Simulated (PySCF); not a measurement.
Correlation energy of P (phosphorus, neutral)

[Ne] 3s1 3p3 4s1, high-spin 6S determinant (an excited configuration). Computed with PySCF 2.14 in aug-cc-pVTZ-DK, with the spin-free X2C one-electron Hamiltonian (Gaussian nucleus). Frozen: [Ne]; 5 electrons correlated.

```tsv
level	correlation energy (mhartree)
CCSD	-41.79
(T)	-0.90
CCSD(T)	-42.69
```

Diagnostics: T1 = 0.0069, D1 = 0.0212, largest double amplitude 0.031.

The outer electron is Rydberg-like, and this basis confines it to a smaller radius and binds it less than a complete one would.

Cost of the coupled-cluster step: about 1.4 core-seconds, for 5 correlated electrons.
